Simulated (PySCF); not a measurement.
Al(H)2(Cl)(MeCN) (C2H5AlClN), SMILES CC#N.[AlH2][Cl] (of its parts, which are bonded in the computed structure), neutral, multiplicity 1.

Geometry: B3LYP-D3(BJ)/def2-SVP. The structure was generated by enumeration; whether it is a known compound was not checked.

Two levels are set side by side: TDDFT-PBE/def2-SVPD (PySCF) and TDDFT-CAM-B3LYP/def2-SVPD (PySCF). Vertical, same geometry. The lowest singlet is HOMO→LUMO 100 % with PBE and HOMO→LUMO 94 % with the other functional; states are paired by order. Differences are taken from unrounded values.

```
quantity                               TDDFT-CAM-B3LYP
-------------------------------------  ---------------
lowest singlet excitation (eV)                    5.82
lowest triplet excitation (TDA) (eV)              5.69
first bright state (f over 0.05) (eV)             6.10
its oscillator strength                           0.07
```

Q: What does TDDFT-PBE give, and how far is it from TDDFT-CAM-B3LYP? (The exact figures need the calculation; the answer reports its results.)

A: 
```
quantity                               TDDFT-PBE  TDDFT-PBE minus TDDFT-CAM-B3LYP
-------------------------------------  ---------  -------------------------------
lowest singlet excitation (eV)              3.79                            -2.02
lowest triplet excitation (TDA) (eV)        3.74                            -1.94
first bright state (f over 0.05) (eV)       5.29                            -0.81
its oscillator strength                     0.12                             0.05
```

Functionals without exact exchange tend to place singlet excitations lower, as here. Differences between two approximate levels are no errors against the true value.

Rough cost on one machine, each run with all the roots and properties that it gave: TDDFT-CAM-B3LYP against TDDFT-PBE about 7 times.
